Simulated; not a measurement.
Reactions of BClH4Si, SMILES `B[SiH2]Cl`.

Gas-phase electronic energies from the program, PBE0-D4/def2-TZVP geometries. CCSD(T)/CBS adds triple-zeta CCSD(T) − MP2 to the extrapolated MP2 energy (def2 sets, frozen cores). This one scheme is used for every species. Functionals use def2-TZVPP. For Br outer-core shells are correlated without core-valence functions, which leaves a few kJ/mol of doubt a bond. Scalar relativity is left out up to krypton. Each species was taken in one conformer, which may not be the lowest.

```json
{"reaction": "`B[SiH2]Cl` + `N[SiH2]CO` → `N[SiH2]C[SiH2]Cl` + `BO`", "CCSD(T)/CBS(def2) (eV)": "-3.01"}
{"reaction": "`B[SiH2]Cl` + H₂S → `S[SiH2]Cl` + BH₃", "CCSD(T)/CBS(def2) (eV)": "-0.80"}
{"reaction": "`B[SiH2]Cl` + `[SiH3]CCBr` → `Cl[SiH2]BBr` + `CC[SiH3]`", "CCSD(T)/CBS(def2) (eV)": "-1.48"}
{"reaction": "`B[SiH2]Cl` + `O[SiH](O)F` → `BO[SiH](O)F` + `[SiH3]Cl`", "CCSD(T)/CBS(def2) (eV)": "-1.58"}
{"reaction": "`B[SiH2]Cl` + HBr → `B[SiH2]Br` + HCl", "CCSD(T)/CBS(def2) (eV)": "-0.01"}
{"reaction": "`B[SiH2]Cl` + `[NH2][AlH][SiH2]S` → `NB[SiH2]Cl` + `[AlH2][SiH2]S`", "CCSD(T)/CBS(def2) (eV)": "?"}
{"reaction": "`B[SiH2]Cl` + `[SiH3]O[Si]S` → `B[SiH](Cl)O[SiH3]` + `[SiH]S`", "CCSD(T)/CBS(def2) (eV)": "?"}
```

Problem. Fill in the missing values. (An estimate is asked.)

Solution. The program gave: `B[SiH2]Cl` + `[NH2][AlH][SiH2]S` → `NB[SiH2]Cl` + `[AlH2][SiH2]S`: -0.50 eV; `B[SiH2]Cl` + `[SiH3]O[Si]S` → `B[SiH](Cl)O[SiH3]` + `[SiH]S`: +0.15 eV.

Largest T1 diagnostic: 0.016, for `[SiH]S`.

Wall-clock times of runs on species here (2 to 13 atoms): PBE0-D4/def2-TZVPP single point (22 runs), 0.2 to 6 s each; PBE0-D4/def2-TZVP vibrational analysis (21 runs), 1.5 s to 3.1 min each. They ran on 2 to 4 threads of various AMD EPYC, Arm Neoverse and Intel Xeon processors (where recorded). Some hosts were shared, and the program was a development build.
